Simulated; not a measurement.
The numbers below are computed, except where a source is named.
All-electron atom: Es in [Rn] 5f11 7s2 (the NIST ground configuration).

Level of theory: scalar-relativistic Kohn-Sham, BLYP, spin-polarised, spherical densities, finite nucleus; open shells are filled with parallel spins first (spin-orbit coupling, left out, can overturn this in heavy ions); Fermi nuclear charge, rms radius 5.85 fm (estimated from 0.836 A^(1/3) + 0.57 fm) (a radial shooting solver on a logarithmic mesh with Libxc functionals).

Energy parts (hartree):
| part | energy |
|---|---|
| total | -33795.9315 |
| kinetic | 41069.5794 |
| electron-nucleus | -86775.2851 |
| Hartree | 12451.1892 |
| exchange-correlation | -541.4150 |

Orbitals (lengths in bohr, moments of r in powers of bohr; r(max) is where P^2 peaks; r(90%) holds 90 % of the orbital's charge):
orbital	occ.	eigenvalue (hartree)	r(max)	r(90%)
1s up	1	-5108.075	0.007065	0.0228
1s down	1	-5108.075	0.007065	0.0228
2s up	1	-983.0465	0.04297	0.0802
2s down	1	-983.0460	0.04297	0.0802
2p up	3	-793.9779	0.03756	0.0799
2p down	3	-793.9773	0.03756	0.0799
3s up	1	-253.8876	0.1223	0.195
3s down	1	-253.8728	0.1223	0.195
3p up	3	-202.2749	0.1269	0.207
3p down	3	-202.2592	0.1269	0.207
3d up	5	-162.3957	0.1042	0.195
3d down	5	-162.3832	0.1041	0.195
4s up	1	-67.31877	0.2713	0.406
4s down	1	-67.30925	0.2713	0.406
4p up	3	-50.50759	0.2936	0.446
4p down	3	-50.49971	0.2936	0.446
4d up	5	-35.32186	0.2960	0.472
4d down	5	-35.31303	0.2961	0.471
4f up	7	-19.86630	0.2535	0.476
4f down	7	-19.85217	0.2536	0.476
5s up	1	-15.38993	0.5532	0.814
5s down	1	-15.34517	0.5528	0.813
5p up	3	-10.01890	0.6189	0.930
5p down	3	-9.96191	0.6184	0.929
5d up	5	-4.85292	0.6909	1.10
5d down	5	-4.78718	0.6900	1.10
5f up	7	-0.18621	0.8472	1.87
5f down	4	-0.12550	0.8473	1.94
6s up	1	-2.14675	1.162	1.82
6s down	1	-2.09088	1.164	1.83
6p up	3	-0.91231	1.417	2.38
6p down	3	-0.87415	1.424	2.40
7s up	1	-0.14618	3.200	5.77
7s down	1	-0.14195	3.243	5.85

The highest occupied level is 5f down at -3.415 eV. Spin moment in Bohr magnetons: 3. Summed over all electrons, <r^2> = 89.46 bohr^2, which gives a Langevin (diamagnetic) susceptibility term of -70.9 x 10^-6 cm^3/mol.

The run behind this took 0.49 s on one thread (processor not recorded).
